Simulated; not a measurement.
`O[SiH2]O[SiH2]F` + `BNC` → `BN(C)[SiH2]F` + `O[SiH2]O`  (ligand exchange at the Si–O bond)

Isolated molecules relaxed with PBE0-D4/def2-TZVP; ΔE leaves out vibrations. CCSD(T)/CBS is the MP2 limit (def2-TZVPP, def2-QZVPP) plus CCSD(T) − MP2 in def2-TZVPP, frozen cores. DFT in def2-TZVPP. One conformer a species, not always the lowest.

`O[SiH2]O[SiH2]F`:

```xyz
10

O     2.184    0.554    0.813
Si    0.708   -0.069    1.136
O    -0.118   -0.385   -0.242
Si   -1.303    0.024   -1.265
F    -2.580   -0.881   -0.967
H     2.858   -0.026    0.457
H     0.001    0.970    1.914
H     0.822   -1.356    1.863
H    -1.707    1.433   -1.062
H    -0.867   -0.264   -2.646
```

`BNC`:

Z-matrix (Å, degrees):
```
C
N 1 1.444
H 1 1.090 2 109.0
H 1 1.094 2 111.6 3 119.5
H 1 1.094 2 111.6 3 -119.5
B 2 1.383 1 126.9 3 0.1
H 2 1.008 1 113.9 3 -179.9
H 6 1.197 2 118.8 1 180.0
H 6 1.199 2 118.9 1 -0.0
```

`BN(C)[SiH2]F`:

Z-matrix (Å, degrees):
```
C
N 1 1.462
H 1 1.094 2 111.0
H 1 1.090 2 109.6 3 119.9
H 1 1.093 2 111.0 3 -120.2
Si 2 1.733 1 117.0 3 56.0
B 2 1.399 1 121.9 3 -123.6
F 6 1.599 2 109.4 1 64.4
H 6 1.482 2 109.4 1 -51.0
H 6 1.474 2 109.7 1 -176.2
H 7 1.197 2 119.1 1 -179.1
H 7 1.198 2 119.4 1 1.2
```

`O[SiH2]O`:

Cartesian coordinates in Å:
```
O 1.286 -0.307 -0.597
Si -0.109 0.406 -0.104
O -1.051 -0.569 0.822
H 1.934 -0.529 0.073
H 0.157 1.573 0.767
H -0.787 0.772 -1.369
H -1.431 -1.346 0.409
```

Question: Is it downhill or uphill in electronic energy at CCSD(T)/CBS, and by how much? (An estimate is asked.)

Answer: Computed: Uphill: ΔE = +73.5 kJ/mol.

Question: What do these levels give: r2SCAN-D4, B2PLYP, r2SCAN, PBE0, SCS-MP2/def2-TZVPP, HF/CBS(def2)? (Best estimate.)

Answer: the program gave: r2SCAN-D4 75.9, B2PLYP 78.7, r2SCAN 76.5, PBE0 74.2, SCS-MP2/def2-TZVPP 75.2, HF/CBS(def2) 93.9 kJ/mol.

Largest T1 diagnostic among the species: 0.012.

The D4 term adds −4.2 kJ/mol with B3LYP and −2.1 kJ/mol with PBE0; it sums over pairs of atoms, weighted by their polarisabilities, and B3LYP, whose exchange is more repulsive, gets the larger term. In def2-TZVPP, CCSD(T) changes the Hartree–Fock value by −18.6 kJ/mol (the triples alone add −3.0 kJ/mol) and MP2 changes it by −20.6 kJ/mol.

B3LYP here is the variant with VWN-RPA as its local correlation; programs differ in this.

Wall-clock times of runs on species here (7 to 12 atoms): PBE0-D4/def2-TZVPP single point (4 runs), 0.85 to 3 s each; r2SCAN-D4/def2-TZVPP single point (4 runs), 1.5 to 5 s each; MP2/def2-QZVPP single point (4 runs), 4.6 to 24 s each; PBE0-D4/def2-TZVP relaxation (4 runs), 4.7 to 52 s each; PBE0-D4/def2-TZVP vibrational analysis (3 runs), 27 s to 2 min each; CCSD(T)/def2-TZVPP single point (4 runs), 10 s to 2.9 min each. They ran on 4 threads of Arm Neoverse V1 or Arm Neoverse V2. The hosts were shared, so the times are rough. The program was a development build.
